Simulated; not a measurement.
Results of a calculation; reference values are marked as such.
Species: Os+. Configuration: [Kr] 4d10 4f14 5s2 5p4 5d6 6s1 6p2 (not the ground configuration). Code: a radial shooting solver on a logarithmic mesh with Libxc functionals. Model: Dirac Kohn-Sham, BP86, spin-unpolarised, spherical densities, point nucleus; open shells fill j = l - 1/2 first.

Radial electron density D(r) = 4 pi r^2 rho(r):

```
   r/bohr * D(r) (the largest magnitude, 139, reaches the edge; | marks zero)
 0.002631 |             *
 0.003594 |                   *
  0.00487 |                          *
 0.006654 |                                  *
 0.009018 |                                        *
  0.01232 |                                          *
   0.0167 |                                        *
  0.02281 |                                     *
  0.03091 |                                        *
  0.04223 |                                                  *
  0.05724 |                                                      *
  0.07819 |                                              *
    0.106 |                                           *
   0.1448 |                                                  *
   0.1962 |                                         *
   0.2681 |                          *
   0.3633 |                              *
   0.4963 |                          *
   0.6726 |             *
   0.9189 |      *
    1.245 |    *
    1.701 | *
    2.306 |*
     3.15 |*
    4.269 *
    5.832 *
    7.904 *
```

D(r) has 4 maxima, at r = 0.0120, 0.0546, 0.152, 0.400 bohr, and minima at 0.0236, 0.0978, 0.283 bohr, inside which lie 2.02, 11.07, 30.00 electrons.

The calculation behind this took 0.18 s (wall time) on one thread (processor not recorded).
